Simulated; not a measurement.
The numbers below are computed, except where a source is named.
Cf54+, configuration [Ar] 3d10 4s2 4p5.75 4d8 5d0.25 (fractional occupations, a model configuration). Level of theory: Dirac Kohn-Sham, PBEsol, spin-unpolarised, spherical densities, point nucleus; open shells fill j = l - 1/2 first (a radial shooting solver on a logarithmic mesh with Libxc functionals).

Normalised radial functions P(r) = r R(r) (large component), r in bohr:

```
   r/bohr * 4p1/2 (the largest magnitude, 2.28, reaches the edge; | marks zero)
0.0007532                             |*
 0.000973                             |*
 0.001257                             |*
 0.001624                             | *
 0.002097                             | *
 0.002709                             | *
   0.0035                             |  *
 0.004485                             |   *
 0.005793                             |    *
 0.007483                             |     *
 0.009666                             |       *
  0.01249                             |         *
  0.01613                             |          *
  0.02083                             |           *
  0.02691                             |          *
  0.03477                             |       *
  0.04491                             | *
  0.05801                      *      |
  0.07494               *             |
   0.0968            *                |
    0.125                    *        |
   0.1615                             |     *
   0.2086                             |                     *
   0.2674                             |                          *
   0.3454                             |                   *
   0.4461                             |        *
   0.5763                             | *
   0.7444                             *
   0.9616                             *
    1.242                             *
    1.605                             *
```

4p1/2: eigenvalue -4061.2 eV, 2 radial nodes at r = 0.0476, 0.147 bohr, <r> = 0.266 bohr, 90 % of the charge inside 0.382 bohr.

Time and hardware: the run behind this needed 0.18 s of wall time on one thread (processor not recorded).
